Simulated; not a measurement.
Reactions of `CC(C)CS`.

Gas-phase electronic energies from the program, PBE0-D4/def2-TZVP geometries. CBS: MP2 limit from def2 TZ/QZ plus the TZ coupled-cluster correction, frozen cores. For V outer-core shells are correlated without core-valence functions, which leaves a few kJ/mol of doubt a bond. Scalar relativity is left out up to krypton. One conformer a species, not always the lowest.

Q: Order these by ΔE at CCSD(T)/CBS, lowest first. (Best estimate.)
A. `CC(C)CS` + `BB[SiH3]` → `BB[SiH2]C` + `CCCS`
B. `CC(C)CS` + `C=C(N)O` → `C=C(O)NC` + `CCCS`
C. `CC(C)CS` + `[O]=[V]([OH])([OH])[F]` → `C[O][V](=[O])([OH])[F]` + `CCCS`
D. `CC(C)CS` + `[SiH3][SiH2]S` → `[SiH3][SiH2]SCS` + `CCC`

A: A (-7.4 kcal/mol), D (+4.3 kcal/mol), B (+7.4 kcal/mol), C (+10.9 kcal/mol).

Largest T1 diagnostic: 0.032, for `[O]=[V]([OH])([OH])[F]`, so its coupled-cluster energy is less sure.

Wall-clock times of runs on species here: PBE0-D4/def2-TZVP vibrational analysis (9 runs), 47 s to 3.7 min each. They ran on 2 to 4 threads of various AMD EPYC, Arm Neoverse and Intel Xeon processors (where recorded), plus one NVIDIA H100 GPU for one of the runs. Some shared hosts and GPUs; development build.
